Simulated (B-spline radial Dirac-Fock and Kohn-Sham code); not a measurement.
Compton profile of Md

System: atomic mendelevium, [Rn] 5f13 6d2 (an excited configuration).

Model: the impulse approximation on Dirac-Fock orbitals of the configuration average with a finite nucleus. Program: an atomic code on a B-spline grid. pz is in atomic units of momentum; subshell profiles are per electron, for a selection of subshells; open shells are spread over both j values by their weights.

| pz | J total | J 3s1/2 | J 4f7/2 | J 6s1/2 | J 6d5/2 |
| --- | --- | --- | --- | --- | --- |
| 0 | 11.55 | 0.0507 | 0.0404 | 0.479 | 0.862 |
| 0.14 | 11.52 | 0.0506 | 0.0404 | 0.468 | 0.858 |
| 0.2 | 11.45 | 0.0506 | 0.0404 | 0.457 | 0.837 |
| 0.28 | 11.26 | 0.0506 | 0.0404 | 0.437 | 0.765 |
| 0.4 | 10.78 | 0.0506 | 0.0404 | 0.397 | 0.584 |
| 0.57 | 10.02 | 0.0505 | 0.0404 | 0.328 | 0.340 |
| 0.81 | 9.054 | 0.0502 | 0.0404 | 0.226 | 0.149 |
| 1.1 | 8.042 | 0.0499 | 0.0404 | 0.127 | 0.0572 |
| 1.6 | 6.743 | 0.0491 | 0.0404 | 0.0486 | 0.0119 |
| 2.3 | 5.625 | 0.0474 | 0.0404 | 0.0377 | 0.00190 |
| 3.3 | 4.283 | 0.0442 | 0.0403 | 0.0241 | 0.00129 |
| 4.6 | 2.907 | 0.0389 | 0.0398 | 0.00635 | 0.000756 |
| 6.6 | 1.960 | 0.0295 | 0.0370 | 0.00435 | 0.000143 |
| 9.3 | 1.353 | 0.0178 | 0.0284 | 0.00134 | 9.14e-05 |
| 13 | 0.8057 | 0.00783 | 0.0151 | 0.000585 | 3.86e-05 |
| 19 | 0.4006 | 0.00390 | 0.00401 | 0.000197 | 7.49e-06 |
| 26 | 0.2066 | 0.00362 | 0.000780 | 5.60e-05 | 6.45e-06 |
| 38 | 0.08336 | 0.00141 | 5.72e-05 | 3.31e-05 | 2.02e-06 |
| 53 | 0.03442 | 0.000234 | 3.56e-06 | 5.16e-06 | < 1e-6 |
| 75 | 0.01336 | 0.000117 | < 1e-6 | 1.67e-06 | < 1e-6 |

J(0) = 11.55. The 6p3/2 subshell gives the largest part, 14 %.

Mean momentum ⟨p⟩ by subshell (a.u.): 1s1/2 135, 2s1/2 47.9, 2p1/2 61.5, 2p3/2 46.2, 3s1/2 23.2, 3p1/2 27.6, 3p3/2 23.0, 3d3/2 27.6, 3d5/2 26.4, 4s1/2 12.5, 4p1/2 14.1, 4p3/2 12.2, 4d3/2 13.8, 4d5/2 13.3, 4f5/2 14.8, 4f7/2 14.5, 5s1/2 6.48, 5p1/2 6.99, 5p3/2 6.09, 5d3/2 6.27, 5d5/2 6.01, 5f5/2 4.95, 5f7/2 4.77, 6s1/2 2.66, 6p1/2 2.70, 6p3/2 2.12, 6d3/2 0.887, 6d5/2 0.832.

Values without a named source are computed, but for edge energies of neutral atoms, which are taken from tables.
